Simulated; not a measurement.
Isoelectronic series with 47 electrons, each ion in its NIST ground configuration. Calculated with a radial shooting solver on a logarithmic mesh with Libxc functionals: scalar-relativistic Kohn-Sham, LDA (Slater exchange, Perdew-Wang correlation), spin-polarised, spherical densities, finite nucleus; open shells are filled with parallel spins first (spin-orbit coupling, left out, can overturn this in heavy ions); Fermi nuclear charge, rms radius of each element as measured or else 0.836 A^(1/3) + 0.57 fm. Total energies (hartree) and orbital eigenvalues (hartree) (* marks an orbital that is empty in some or all of the ions):

ion,configuration,E (hartree),5s up*,4d down
Ag,[Kr] 4d10 5s1,-5311.03114,-0.18306,-0.27662
In2+,[Kr] 4d10 5s1,-5875.38694,-0.90176,-1.34519
Sb4+,[Kr] 4d10 5s1,-6472.32988,-1.86833,-2.78952
I6+,[Kr] 4d10 5s1,-7102.04462,-3.04740,-4.55092
Cs8+,[Kr] 4d10 5s1,-7764.8164,-4.42531,-6.60547
La10+,[Kr] 4d10 5s1,-8460.9867,-5.99543,-8.94076
Pr12+,[Kr] 4d10 5s1,-9190.9444,-7.75439,-11.54944
Pm14+,[Kr] 4d10 5s1,-9955.1084,-9.70058,-14.42686
Eu16+,[Kr] 4d10 4f1,-10754.4310,-11.63006,-17.20406
Tb18+,[Kr] 4d10 4f1,-11589.1246,-13.92785,-20.57303
Ho20+,[Kr] 4d10 4f1,-12459.5545,-16.41456,-24.20599
Tm22+,[Kr] 4d10 4f1,-13366.4018,-19.09138,-28.10150
Lu24+,[Kr] 4d10 4f1,-14310.1795,-21.95978,-32.25866
Ta26+,[Kr] 4d10 4f1,-15291.7130,-25.02193,-36.67691
Re28+,[Kr] 4d10 4f1,-16311.6103,-28.28009,-41.35597
Au32+,[Kr] 4d10 4f1,-18469.6707,-35.39575,-51.49642
Tl34+,[Kr] 4d10 4f1,-19609.5543,-39.25975,-56.95811
Bi36+,[Kr] 4d10 4f1,-20791.2523,-43.33278,-62.68119
At38+,[Kr] 4d10 4f1,-22015.8651,-47.61912,-68.66608
Fr40+,[Kr] 4d10 4f1,-23284.0970,-52.12262,-74.91335
Ac42+,[Kr] 4d10 4f1,-24597.9712,-56.84974,-81.42346
Pa44+,[Kr] 4d10 4f1,-25958.1862,-61.80487,-88.19715

Estimate the row of Ir30+ ([Kr] 4d10 4f1).

Answer. E (hartree) -17370.6505; 5s up* -31.73700; 4d down -46.29578.

Cost: 23 timed runs behind this took 0.2 to 0.24 s of wall time each (median 0.21 s), on one thread (processor not recorded).
